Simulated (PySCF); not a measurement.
Precursor series M(amd)X3, M = Zr. Isolated molecules, 0 K electronic values unless said otherwise. One relaxed conformer stands for each flexible species; it need not be the lowest.

Computed with PBE-D3(BJ)/def2-TZVP // BP86-D3(BJ)/def2-SVP (PySCF). 

| species | HOMO (eV) | HOMO–LUMO gap (eV) | mean distance from the central atom to its bonded neighbours (Å) | coordination number | charge on the central atom (Mulliken) (e) |
|---|---|---|---|---|---|
| X = Cl | -6.58 | 3.48 | 2.370 | 6 | 1.23 |
| X = F ([Zr(formamidinato)(F)3]) | -6.40 | 4.10 | 2.161 | 6 | 1.56 |
| X = Br ([Zr(formamidinato)(Br)3]) | -6.56 | 3.37 | 2.444 | 6 | 1.22 |
| X = OH ([Zr(formamidinato)(OH)3]) | -5.48 | 4.28 | 2.194 | 6 | 1.51 |
| X = NH2 ([Zr(formamidinato)(NH2)3]) | -5.10 | 3.96 | 2.258 | 6 | 1.49 |
| X = H | -5.95 | 3.34 | 2.129 | 6 | 0.79 |
